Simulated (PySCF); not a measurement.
Compound: C2H9NO2Si3.
Z-matrix (Å and degrees, GFN2-xTB geometry), rows numbered from 1:
```
O 
Si  1  1.6204
N   2  1.7114  1  106.20
Si  3  1.7484  2  115.44  1   -17.82
Si  3  1.7468  2  117.03  1   162.33
C   2  1.8919  1  122.25  3  -146.73
C   6  1.3292  2   85.28  1  -109.30
O   7  1.3782  6  108.28  2     1.50
H   1  0.9553  2  119.26  3  -164.57
H   4  1.4613  3  109.93  2    69.06
H   4  1.4614  3  105.24  2  -171.19
H   4  1.4616  3  107.57  2   -52.25
H   5  1.4605  3  105.47  2  -179.12
H   5  1.4673  3  108.30  2    61.53
H   5  1.4620  3  110.09  2   -59.20
H   6  1.0708  2  145.51  1    74.45
H   7  1.0760  6  134.97  2  -179.25
```

Method: TDDFT B3LYP/def2-SVPD, vertical, gas phase, core orbitals frozen in the response in PySCF 2.14.0, density-fitted response routines.

Task: What does the calculation give for the low-lying excited states?

Result: 

| state | E (eV) | λ (nm) | f | main configurations (H = HOMO, L = LUMO) |
| --- | --- | --- | --- | --- |
| S1 | 5.36 | 231.4 | 0.033 | H→L (82%), H→L+1 (13%) |
| S2 | 5.47 | 226.7 | 0.010 | H→L+1 (85%), H→L (12%) |
| S3 | 6.05 | 204.9 | 0.0066 | H-1→L (89%) |
| S4 | 6.23 | 198.9 | 0.0018 | H-1→L+1 (75%) |
| S5 | 6.25 | 198.4 | 0.0012 | H→L+4 (26%), H→L+3 (26%), H→L+2 (22%) |
| S6 | 6.37 | 194.7 | 0.0054 | H→L+2 (65%), H→L+4 (27%) |
| S7 | 6.53 | 189.8 | 0.031 | H→L+5 (38%), H→L+4 (34%), H→L+3 (19%) |
| S8 | 6.58 | 188.5 | 0.025 | H→L+3 (45%), H→L+5 (34%), H→L+6 (9%) |

Triplets, Tamm–Dancoff:

```csv
state,E (eV),λ (nm),"main configurations (H = HOMO, L = LUMO)"
T1,3.83,324.0,H→L (86%)
T2,5.38,230.3,H→L+1 (96%)
T3,5.78,214.6,"H-1→L (67%), H-1→L+1 (19%)"
```

The lowest singlet lies at 5.36 eV (231 nm, ultraviolet) and is of moderate strength; its leading configuration is HOMO→LUMO (82%). The lowest level is also the most intense of those listed (f = 0.033). Löwdin shares by element: HOMO carbon 55%, oxygen 32% or more; LUMO carbon 54%, silicon 9% or more, oxygen 8% or more (atoms not listed hold the other 30%). The listed states span 1.22 eV, and the widest gap between neighbours is 0.58 eV (S2 to S3). Orbital energies (eV): HOMO-3 -9.19, HOMO-2 -8.58, HOMO-1 -7.51, HOMO -6.61, LUMO -0.53, LUMO+1 -0.35, LUMO+2 0.36. The oscillator strengths of these states sum to 0.114; summed over the whole spectrum of an exact calculation they would give the number of electrons, 86 (Thomas–Reiche–Kuhn). The window holds the lowest 8 singlets.

Time: 1.9 min; peak memory 1.0 GiB. Hardware: an Arm Neoverse N1 with one thread, no GPU, shared host with 64 logical CPUs at a one-minute load of 61.

One conformer stands for the species.
